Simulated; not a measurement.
Problem. The mean radii <r> (bohr) of the occupied orbitals of an atom or ion are listed with their occupations. Calculated with a radial shooting solver on a logarithmic mesh with Libxc functionals: scalar-relativistic Kohn-Sham, PBE, spin-polarised, spherical densities, point nucleus.

orbital  occ.       <r>
1s          2  0.009712
2s          2   0.04088
2p          6   0.04156
3s          2    0.1070
3p          6    0.1173
3d         10    0.1083
4s          2    0.2284
4p          6    0.2578
4d         10    0.2663
4f         14    0.2528
5s          2    0.4511
5p          6    0.5247
5d         10    0.5922
6s          2    0.9224
5f         14    0.7096
6p          6     1.167
7s          2     2.440
6d         10     1.754

Name the element and its charge. Open shells, if any, are filled with parallel spins first.

Solution. Z = 112, copernicium, charge 0: Cn in [Rn] 5f14 6d10 7s2. The 1s radius gives Z: for a bare nucleus <r> = (2 gamma + 1)/(2Z) with gamma = sqrt(1 - (Z/c)^2), 0.009609 bohr for Z = 112, and screening makes it slightly larger (0.009712 here). The occupations add up to 112, and the charge is Z minus that.

Run time: the calculation behind this took 0.45 s on one thread (processor not recorded).
